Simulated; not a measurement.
Input:

Input:
```yaml
crystal:
  periodic: [false, false, false]
  atoms:
    - {symbol: B, position_ang: [-0.00000000, -0.00000000, -0.73649529]}
    - {symbol: N, position_ang: [0.00000000, 0.00000000, 0.52606806]}
basis:
  gaussian:
    orbitals: def2-TZVPP
magnetization: {spin_polarized: false}
correlation: {method: ccsd_t, electrons: outside_noble_gas}
```

Question: Which total energy does the run end on?

Answer: -79.26965 Eh (CCSD(T)/def2-TZVPP). The basis has 62 functions.

This is the closed-shell singlet of BN, which is nearly degenerate with the triplet ground state. The restricted Hartree–Fock reference used is a saddle point (-78.91034 Eh; the lowest restricted solution found is at -78.91131 Eh), and the T1 diagnostic is 0.08. The state has strong multireference character, so the CCSD(T) energy depends on the reference chosen.
